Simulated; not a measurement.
All-electron atom: Th III in [Rn] 5f1 7s1 (not the ground configuration).

Method: scalar-relativistic Kohn-Sham, PBE, spin-unpolarised, spherical densities, finite nucleus; Fermi nuclear charge, rms radius 5.7848 fm; computed with a radial shooting solver on a logarithmic mesh with Libxc functionals.

Energy parts (Ry):
part                        energy
total                  -52865.6245
kinetic                 61552.2832
electron-nucleus      -133191.8327
Hartree                 19680.0792
exchange-correlation     -906.1543

Orbitals (lengths in bohr, moments of r in powers of bohr; r(max) is where P^2 peaks):
orbital  occ.  eigenvalue (Ry)    r(max)
1s          2        -8079.003  0.008453
2s          2        -1498.927   0.04996
2p          6        -1255.433   0.04243
3s          2        -376.2417    0.1412
3p          6        -308.2109    0.1434
3d         10        -246.9635    0.1171
4s          2        -95.13560    0.3150
4p          6        -72.87877    0.3356
4d         10        -49.72558    0.3390
4f         14        -24.93499    0.2963
5s          2        -21.51608    0.6600
5p          6        -14.74032    0.7329
5d         10         -7.43352    0.8351
5f          1         -1.11232     1.169
6s          2         -4.21872     1.421
6p          6         -2.59726     1.692
7s          1         -1.10636     3.312

The highest occupied level is 7s at -15.053 eV. Summed over all electrons, <r^2> = 67.61 bohr^2, which gives a Langevin (diamagnetic) susceptibility term of -53.5 x 10^-6 cm^3/mol. The density falls to 0.001 e/bohr^3 at r = 4.49 bohr. The electron density at the nucleus is 5.728e+06 e/bohr^3 (large components only).

Time and hardware: the run behind this took 0.13 s of wall time on one thread (processor not recorded).
